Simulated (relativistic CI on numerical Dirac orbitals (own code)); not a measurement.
Computed by Dirac-Coulomb-Breit CI, separate exchange-only KLI orbitals for each configuration, model QED, unscaled Slater integrals (own radial code, finite nucleus).

The strongest absorption lines from the ground level of an ion, among the configurations computed and to levels below about 18000 eV (vacuum wavelength in nm, gf): 0.09192 (0.033), 0.09588 (0.072), 0.12132 (0.064), 0.13627 (0.28), 0.17703 (7.5e-05), 0.33287 (0.00014), 0.40184 (1.2), 4.2063 (0.037).

Question: Which ion is it?
A. Ds¹⁰⁰⁺
B. Og¹⁰⁶⁺
C. No⁹⁰⁺
D. Ds⁹⁸⁺

Answer: D. Ds⁹⁸⁺ has 12 electrons and the ground level 3s2 1S_0; the strongest line goes to 3s 3p 1P°_1. The pattern of lines fixes the number of electrons, and along that sequence the line energies rise steadily with the charge (about as its square where n changes within one kind of shell, about linearly where n is kept but much faster in heavy ions where fine structure, which grows about as Z⁴, sets the gap, and irregularly where shells cross), which fixes Z. Configurations outside the model, such as inner-shell arrays, can give stronger lines. At this charge energies of transitions that change n are usually good to better than 1 %, and those within a shell (Δn = 0) to a few per cent.

LS names give the leading component of a level, which can be under half, so a name can repeat, a term be missing and a line seem to break the LS rules.

Time and hardware: the run behind this took 0.62 s on one thread (processor not recorded).
